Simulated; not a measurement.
Reactions of CH4SZn, SMILES `C[S][ZnH]`.

Program: an electronic-structure code. Geometries: PBE0-D4/def2-TZVP. ΔE: electronic, gas phase. CCSD(T)/CBS is the MP2 limit (def2-TZVPP, def2-QZVPP) plus CCSD(T) − MP2 in def2-TZVPP, frozen cores. This one scheme is used for every species, atoms too. Functionals use def2-TZVPP. B3LYP here is the variant with VWN-RPA as its local correlation; programs differ in this. Open shells (•) are unrestricted, without spin–orbit coupling. Spin–orbit coupling would lower the free atoms: a little for C, S. Bonds to Br, Zn are less sure, by a few kJ/mol each and by 10 to 20 or more in all where they break to atoms, as the def2 sets lack core-valence functions. Scalar relativity is left out up to krypton. Each species was taken in one conformer, which may not be the lowest.

```
                                             reaction  PBE-D4 (kcal/mol)  B3LYP-D4 (kcal/mol)  ωB97X-V (kcal/mol)  CCSD(T)/CBS(def2) (kcal/mol)
       `C[S][ZnH]` + `BrCBr` → `C[S][Zn][Br]` + `CBr`              -48.5                -51.3               -52.2                         -54.2
     `C[S][ZnH]` + `OC(F)F` → `FC(F)[O][ZnH]` + CH₃SH                3.6                  1.9                 1.4                           2.3
             `C[S][ZnH]` + NH₃ → `[NH2][ZnH]` + CH₃SH               16.3                 16.0                15.4                          16.1
    `C[S][ZnH]` + `CC(O)Cl` → `C[S][Zn][OH]` + `CCCl`              -20.9                -22.2               -22.2                         -25.7
`C[S][ZnH]` + `[SiH3]CS` → `S[CH2][ZnH]` + `CS[SiH3]`                9.4                 10.6                10.6                          10.7
 `C[S][ZnH]` + `C[SiH2]O` → `C[SiH2][O][ZnH]` + CH₃SH                4.0                  2.0                 1.6                           1.9
                          `C[S][ZnH]` → `S[CH2][ZnH]`               24.2                 25.1                25.0                          25.1
             `C[S][ZnH]` → C• + 4 H• + S• + Zn (atom)              493.1                483.3               492.1                         487.0
          `C[S][ZnH]` + `NCF` → `FC[NH][ZnH]` + CH₃SH               16.0                 15.6                15.2                          15.6
                  `C[S][ZnH]` + H₂ → `[ZnH2]` + CH₃SH               16.5                 15.6                14.9                          17.4
```

Largest T1 diagnostic: 0.017, for Zn (atom).

Wall times of runs on species here (2 to 10 atoms): PBE-D4/def2-TZVPP single point (21 runs), 0.1 to 4.7 s each on 2 to 4 threads; wB97X-V/def2-TZVPP single point (21 runs), 0.15 to 15 s each on 2 to 4 threads; CCSD(T)/def2-QZVPP single point (4 runs), 0.15 to 14 s each on 2 to 4 threads, plus one NVIDIA H100 GPU for one of the runs; PBE0-D4/def2-TZVP vibrational analysis (19 runs), 0.15 s to 3.3 min each on 2 to 4 threads, plus one NVIDIA H100 GPU for one of the runs. They ran on various AMD EPYC, Arm Neoverse and Intel Xeon processors (where recorded). Some hosts and some GPUs were shared, and the program was a development build.
